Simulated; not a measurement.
`N[SiH2]CS`. The species carries charge 0 and has multiplicity 1.

```tsv
atom	x (Å)	y (Å)	z (Å)
N1	0.0033	1.5969	0.1863
Si2	-0.7887	0.0813	0.3871
C3	0.1184	-1.2568	-0.5627
S4	1.8778	-1.2878	-0.1374
H5	0.1558	2.1860	0.9875
H6	-0.1215	2.1459	-0.6485
H7	-0.7582	-0.2243	1.8390
H8	-2.2005	0.0950	-0.1002
H9	-0.0177	-1.1535	-1.6427
H10	-0.2933	-2.2286	-0.2762
H11	2.0245	0.0458	-0.0323
```

(1) What are the harmonic wavenumbers in cm⁻¹ at PBE0-D4/def2-TZVP (finite differences of forces, unscaled)? (Estimate.)

(2) Is this a minimum?

(3) Give the ideal-gas thermochemistry at 298.15 K and 1 bar (rigid rotor, harmonic oscillator; point group C1, symmetry number 1).

## Answers

(1) The calculation gave: 101, 117, 164, 298, 313, 373, 528, 620, 634, 775, 794, 835, 881, 925, 932, 945, 1121, 1170, 1426, 1584, 2179, 2239, 2674, 3059, 3114, 3613, 3706.

(2) Yes, all 27 modes are real.

(3) Zero-point energy 210.1 kJ/mol; H(298) − E = 231.0 kJ/mol; entropy 341.3 J/(mol·K), of which translation 165.4, rotation 110.7, vibration 65.2; G(298) − E = 129.2 kJ/mol.

Wall-clock times of runs on this molecule (11 atoms): PBE0-D4/def2-TZVP relaxation, 13 s; PBE0-D4/def2-TZVP vibrational analysis, 44 s. They ran on 4 threads of AMD EPYC 9R45. The hosts were shared, and the program was a development build.
